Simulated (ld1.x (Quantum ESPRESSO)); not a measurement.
Pseudopotential generation for Ni (Z = 28): TM, PBE, scalar-relativistic.

ld1.x (Quantum ESPRESSO) 7.5 input, shortened:

```
&input
   title='Ni', zed=28., rel=1, dft='PBE', iswitch=3,
   config='[Ar] 3d8 4s2 4p0'
 /
 &inputp
   pseudotype=2, tm=.true., lloc=-1, rcloc=1.60,
   nlcc=.true., rcore=1.15
 /
3
4S  1  0   2.00   0.00  2.25  2.25  0.0
4P  2  1   0.00   0.00  3.35  3.35  0.0
3D  3  2   8.00   0.00  1.40  1.40  0.0
 &test
   configts(1)='3d8 4s2 4p0'
 /
```

(1) Estimate the cutoffs (Ry, on a coarse ladder) from which the occupation-weighted sum of valence levels, in a spherical-Bessel basis at the reference potential, stays within 10 and 1 mRy of its value at 400 Ry.

(2) What does a ghost test show?

(3) Which valence shell sets the plane-wave cutoff?

(4) Tests: 3d8 4s1 4p0; 3d8 4s0 4p0; 3d7 4s0 4p0; 3d8 4s1.5 4p0; 3d9 4s0 4p0; 3d8 4s1 4p1; 3d9 4s1 4p0. Which has the largest error in its energy relative to the reference configuration, and how large is it?

## Answers

(1) 140 Ry and 230 Ry.

(2) No extra level below or beside the all-electron valence levels (s, p, d, f tested). The logarithmic derivative shows an extra or strongly shifted pseudo pole above the reference energy (s near 0.43 Ry).

(3) 3d: its level needs 140 Ry to come within 1 mRy, against 18 Ry for 4s.

(4) 3d9 4s0 4p0, with -200 meV (all-electron minus pseudo) on +6.32 eV.

The run behind this took 1.5 s on one thread (processor not recorded).
